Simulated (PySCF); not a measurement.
**At(2+) (astatine, charge +2) across methods**

[Xe] 4f14 5d10 6s2 6p2 7s1, high-spin 4P determinant (an excited configuration). Computed with PySCF 2.14 in aug-cc-pVTZ-PP with one added diffuse shell each of d, f type with ECP60MDF (6s5p5d3f, 67 functions), with scalar relativity through the core potential.

```tsv
method	E (hartree)	mean ε 6s β (eV)	mean ε 6p α (eV)	mean ε 7s α (eV)	Σ⟨r²⟩ (bohr²)	⟨S²⟩
PBE0	-260.9738	-40.321	-27.774	-13.719	59.10	3.752
M06-2X	-260.8589	-41.420	-29.248	-14.513	59.27	3.754
BHandHLYP	-260.8613	-41.676	-28.948	-13.982	60.40	3.752
LDA	-260.6315	-39.813	-26.616	-13.320	59.13	3.751
UHF	-259.92095	-42.650	-31.196	-14.734	62.05	3.756
```

⟨L²⟩ = 3.42 against 2 for a pure P term, so this real determinant mixes terms. Energies and moments cover only the electrons outside the core potential. Spin-orbit coupling is strong in this species (close to jj coupling), so the high-spin LS determinant is a model state, not a physical level. The outer electron is Rydberg-like, and this basis confines it to a smaller radius and binds it less than a complete one would.
